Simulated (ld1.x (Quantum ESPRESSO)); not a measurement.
platinum (Pt): ultrasoft pseudisation with LDA (PZ), scalar-relativistic reference atom.

```
Element                 : platinum
Generator               : ld1.x (Quantum ESPRESSO) 7.5
Type                    : ultrasoft
Functional              : LDA (PZ)
Relativity              : scalar-relativistic
Frozen core             : [Xe] 4f14
Valence charge          : 10
Reference configuration : 5d9 6s1 6p0
Partial waves           : 6s (bound): rcut 1.70, rcutus 2.15 bohr; 6s channel at -0.15 Ry: rcut 1.70, rcutus 2.15 bohr; 6p (bound, empty): rcut 3.00, rcutus 3.90 bohr; 6p channel at 2.5 Ry: rcut 3.00, rcutus 3.90 bohr; 5d (bound): rcut 2.05, rcutus 2.55 bohr; 5d channel at 0.1 Ry: rcut 2.05, rcutus 2.55 bohr
Local potential         : all-electron potential smoothed inside 2.10 bohr (lloc = -1)
Core correction         : none
Augmentation charge     : PSQ, radius 1.60 bohr
```

All-electron outer shells of the reference configuration (LDA (PZ), scalar-relativistic, ld1.x):

```csv
shell,level (eV),outermost node (bohr),outermost maximum (bohr)
4f,-70.51,–,0.38
5p,-56.29,0.53,0.98
5d,-6.38,0.57,1.26
6s,-5.97,1.14,2.38
6p,-0.96,1.36,3.55
```

(1) Is a potential produced?

Results:

(1) No. ld1.x (Quantum ESPRESSO) 7.5 stopped with "chargeps: negative rho": the spherical valence density built from the smooth waves and the augmentation charge turned negative at some radius.

Cost: the run behind this lasted 0.24 s of wall time on one thread (processor not recorded).
